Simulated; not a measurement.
Np39+, 54 electrons, occupied as [Kr] 4d10 4f8. All-electron calculation, Dirac Kohn-Sham, PBE, spin-unpolarised, spherical densities, point nucleus; open shells are shared between the two j in proportion to 2j + 1. Program: a radial shooting solver on a logarithmic mesh with Libxc functionals.

Normalised radial functions P(r) = r R(r) (large component), r in bohr:

r           4d5/2
0.001319   0.0001
0.001936   0.0002
0.002865   0.0007
0.004207   0.0022
0.006176   0.0064
0.009067   0.0180
0.01331    0.0486
0.01954    0.1238
0.02869    0.2892
0.04246    0.6021
0.06234    1.0109
0.09153    1.2159
0.1344     0.6496
0.1973    -0.7981
0.2896    -1.9237
0.4252    -1.5186
0.6293    -0.4600
0.9239    -0.0426
1.356     -0.0007

4d5/2: eigenvalue -2070.6 eV, 1 radial node at r = 0.162 bohr, <r> = 0.334 bohr, 90 % of the charge inside 0.488 bohr.

The calculation behind this needed 0.13 s on one thread (processor not recorded).
